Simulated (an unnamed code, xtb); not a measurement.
One start relaxed at several levels (xtb for GFN2-xTB, else the unnamed code in def2-TZVP; the unnamed code runs restricted): Ti(OH)4, start shape: tetrahedral.

```xyz
9

Ti     0.0233     0.0091     0.0787
O      0.6986     1.4405     1.5854
H      0.8717     1.0623     2.4616
O     -0.3105     1.0476    -1.8147
H     -0.1324     2.0010    -1.7964
O     -1.8416    -0.9185     0.7394
H     -2.4401    -1.1893     0.0257
O      1.5469    -1.5333    -0.1953
H      1.5841    -1.9194    -1.0843
```
Charge 0, spin multiplicity 1.

The start has about Cs symmetry, which a relaxation tends to keep; saddle points are then followed down their imaginary modes, and whether a run stops on one can hang on numerical noise. Bonds are judged by distance (1.2 times the sum of covalent radii, 1.32 for bridging hydrogen, 1.5 where pieces are held stiffly; atoms across a flat four-ring of two O, N, S or halogen bridges, and doubly bridged s-block atoms, are not joined).

| level | first stationary point | lowering from it (kcal/mol) | final structure | point group | O–Ti bonds (Å) | O–H bonds (Å) | lowest mode (cm⁻¹) | rough cost (core-s, shared machine) |
|---|---|---|---|---|---|---|---|---|
| GFN2-xTB | first-order saddle, 130i cm⁻¹ | 0.4 | same bonds, tetrahedral | S4 | 1.733 to 1.734 | 0.961 | 115 | - |
| PBE | first-order saddle, 151i cm⁻¹ | 0.3 | same bonds, tetrahedral | C1 | 1.820 to 1.828 | 0.969 to 0.970 | 73 | 900 |
| B3LYP (VWN5) | first-order saddle, 130i cm⁻¹ | 0.2 | same bonds, tetrahedral | C1 | 1.810 to 1.817 | 0.961 | 90 | 1000 |

PBE: Another start of this set ends 0.51 kcal/mol lower at this level (tetrahedral; that end against this one: another conformation, H–O–Ti–O torsions 14/15/105° against 4/6/7/56/62/111°; S4).
B3LYP (VWN5): Another start of this set ends 0.37 kcal/mol lower at this level (tetrahedral; that end against this one: another conformation, H–O–Ti–O torsions 12/107° against 5/6/8/56/62/111°; S4).
